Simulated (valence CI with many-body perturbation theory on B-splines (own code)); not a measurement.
Bh³⁵⁺: one-electron terms

Calculated by configuration interaction combined with many-body perturbation theory (CI+MBPT): four valence electrons over a frozen Dirac-Fock core [Xe] 4f14, a basis of 7 s, 7 p, 8 d, 6 f, 4 g, 1 h functions for each j, with the one-electron correlation potential Σ1 (screened to all orders), the two-electron term Σ2, the three-electron term Σ3, Breit, model QED; selected single and double excitations, second order for the rest, scaled by the run's own slope (own B-spline code, finite nucleus).

No measured spectrum was set against this ion. As an estimate, large intervals hold to a few tenths of a per cent, small ones and those within an open d or f shell to about a per cent. Excitations out of the core, of the other parity, are not computed and may begin above about 118 eV (a cautious bound); beyond it only levels of the ground parity were kept, without lifetimes.

These are the spectroscopic orbitals of the CI (the correlating ones are not listed), shaped by the core and the other valence electrons. h is the expectation value of the core's Dirac-Fock operator, without the valence repulsion; Σ1 is computed up to l = 3 at one energy for each symmetry, that of its lowest orbital but kept below the first core excitation, so for empty shells it is not the orbital's own correlation shift; Breit and QED include the response of the core.

| Orbital | h (hartree) | Σ1 (cm⁻¹) | Breit (cm⁻¹) | QED (cm⁻¹) | ⟨r⟩ (bohr) |
| --- | --- | --- | --- | --- | --- |
| 6s1/2 | -37.882 | -16102 | 6982 | 5347 | 0.8088 |
| 7s1/2 | -25.123 | -6456 | 3735 | 2878 | 1.218 |
| 8s1/2 | -17.928 | -3419 | 2196 | 1725 | 1.710 |
| 6p1/2 | -36.038 | -15893 | 10488 | 896 | 0.8293 |
| 7p1/2 | -24.104 | -6692 | 5754 | 498 | 1.248 |
| 8p1/2 | -17.303 | -3604 | 3374 | 304 | 1.751 |
| 6p3/2 | -32.969 | -10838 | 4368 | 998 | 0.9123 |
| 7p3/2 | -22.423 | -5027 | 2504 | 576 | 1.345 |
| 8p3/2 | -16.276 | -2831 | 1836 | 358 | 1.864 |
| 5d3/2 | -48.518 | -21311 | 8417 | -917 | 0.5602 |
| 6d3/2 | -30.117 | -10328 | 3879 | -312 | 0.9457 |
| 7d3/2 | -20.796 | -5209 | 2191 | -169 | 1.404 |
| 5d5/2 | -47.348 | -19354 | 5040 | -378 | 0.5765 |
| 6d5/2 | -29.556 | -10214 | 2447 | -85.3 | 0.9652 |
| 7d5/2 | -20.478 | -5188 | 1440 | -42.4 | 1.427 |
| 5f5/2 | -40.178 | -37572 | 1959 | -876 | 0.6018 |
| 6f5/2 | -26.142 | -11150 | 1113 | -361 | 1.021 |
| 5f7/2 | -39.872 | -32127 | 387 | -648 | 0.6085 |
| 6f7/2 | -25.981 | -10605 | 347 | -257 | 1.028 |
| 5g7/2 | -33.078 |  | -466 | -465 | 0.6268 |
| 5g9/2 | -33.034 |  | -1129 | -407 | 0.6290 |

Among the shells of the start configuration 5d4, Σ1 is largest in size for 5d3/2, where it is 0.20 % of h.

Lowest root of each symmetry, sizes in configuration state functions:

| J | Parity | Roots | Reference | Variational | Second order | Change by selected CI (cm⁻¹) | Change by second order (cm⁻¹) |
| --- | --- | --- | --- | --- | --- | --- | --- |
| 0 | even | 6 | 64 | 7310 | 51891 | -4272 | -2 |
| 1 | even | 5 | 150 | 13401 | 107866 | -3341 | -5 |
| 2 | even | 9 | 231 | 19868 | 180225 | -3935 | -7 |
| 3 | even | 7 | 246 | 21895 | 211938 | -4027 | -7 |
| 4 | even | 8 | 241 | 22514 | 250818 | -3902 | -6 |
| 5 | even | 3 | 187 | 18020 | 191169 | -3294 | -9 |
| 6 | even | 3 | 138 | 14406 | 155556 | -3451 | -9 |
| 0 | odd | 1 | 22 | 7396 | 21677 | -10323 | -8 |
| 1 | odd | 3 | 63 | 16458 | 111251 | -13294 | -8 |
| 2 | odd | 5 | 89 | 22956 | 146181 | -8148 | -7 |
| 3 | odd | 6 | 94 | 27939 | 194557 | -8621 | -8 |
| 4 | odd | 5 | 83 | 26711 | 180700 | -7893 | -6 |
| 5 | odd | 4 | 62 | 25345 | 186639 | -8226 | -12 |
| 6 | odd | 3 | 38 | 20812 | 151922 | -6783 | -10 |
| 7 | odd | 2 | 19 | 16692 | 129235 | -7552 | -11 |
| 8 | odd | 1 | 7 | 8980 | 90159 | -7537 | -10 |

Cost: the calculation behind this needed 3.6 min on one thread of Arm Neoverse N1. The host was shared with other jobs.
